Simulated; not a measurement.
All-electron atom: V in [Ar] 3d2.5 4s2 4d0.5 (fractional occupations, a model configuration). Calculated with a radial shooting solver on a logarithmic mesh with Libxc functionals: scalar-relativistic Kohn-Sham, PBEsol, spin-polarised, spherical densities, finite nucleus; open shells are filled with parallel spins first; Fermi nuclear charge, rms radius 3.6002 fm.

Unscreened Slater integrals over Kohn-Sham orbitals (eV). They are taken over the spin-up orbitals.

| integral | value |
|---|---|
| F0(4d,4d) | 1.7598 |
| F2(4d,4d) | 0.94191 |
| F4(4d,4d) | 0.62281 |
| F0(4d,4s) | 2.2715 |
| G2(4d,4s) | 0.077797 |
| F0(4d,3d) | 2.2991 |
| F2(4d,3d) | 0.084056 |
| F4(4d,3d) | 0.022638 |
| G0(4d,3d) | 0.023305 |
| G2(4d,3d) | 0.020764 |
| G4(4d,3d) | 0.014446 |
| F0(4d,3p) | 2.3051 |
| F2(4d,3p) | 0.058442 |
| G1(4d,3p) | 0.026500 |
| G3(4d,3p) | 0.017494 |
| F0(4s,4s) | 8.0923 |
| F0(4s,3d) | 10.100 |
| G2(4s,3d) | 1.4434 |
| F0(4s,3p) | 10.408 |
| G1(4s,3p) | 0.65863 |
| F0(3d,3d) | 19.260 |
| F2(3d,3d) | 8.7978 |
| F4(3d,3d) | 5.4526 |
| F0(3d,3p) | 21.457 |
| F2(3d,3p) | 10.032 |
| G1(3d,3p) | 12.485 |
| G3(3d,3p) | 7.5119 |
| F0(3p,3p) | 24.379 |
| F2(3p,3p) | 12.214 |

Derived for the open shells (J is the average intra-shell exchange parameter used in DFT+U). 3d: Racah B = F2/49 - 5 F4/441 = 0.1177 eV, C = 35 F4/441 = 0.4327 eV, C/B = 3.68, F4/F2 = 0.620, J = (F2 + F4)/14 = 1.018 eV. 4d: Racah B = F2/49 - 5 F4/441 = 0.01216 eV, C = 35 F4/441 = 0.04943 eV, C/B = 4.06, F4/F2 = 0.661, J = (F2 + F4)/14 = 0.1118 eV.

The run behind this needed 0.4 s of wall time on one thread of Arm Neoverse N1. The host was shared with other jobs.
